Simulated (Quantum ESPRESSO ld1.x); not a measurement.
The numbers below are computed, except where a source is named.
Species: No III. Configuration: [Rn] 5f14 (the NIST ground configuration). Code: ld1.x of Quantum ESPRESSO 7.5. Model: Dirac Kohn-Sham, revPBE, spin-unpolarised, spherical densities, point nucleus.

Spin-orbit splittings of the eigenvalues, e(l+1/2) - e(l-1/2), with zeta = 2 splitting/(2l+1) and mean radii in bohr:

shell  occ.  splitting (eV)  zeta (eV)  <r> j=l-1/2  <r> j=l+1/2
2p        6            6500       4333      0.03802      0.04974
3p        6            1538       1025       0.1168       0.1377
3d       10           290.0      116.0       0.1180       0.1240
4p        6           421.2      280.8       0.2665       0.3060
4d       10           73.67      29.47       0.2991       0.3103
4f       14           20.71      5.916       0.2921       0.2974
5p        6               ?          ?       0.5612       0.6440
5d       10           16.20      6.480       0.7010       0.7291
5f       14           2.340     0.6685        1.030        1.072
6p        6           16.64      11.09        1.345        1.633

Estimate the 5p splitting.

Answer. 110.8 eV (zeta = 73.86 eV).

Timing: the calculation behind this needed 2.1 s on one thread (processor not recorded).
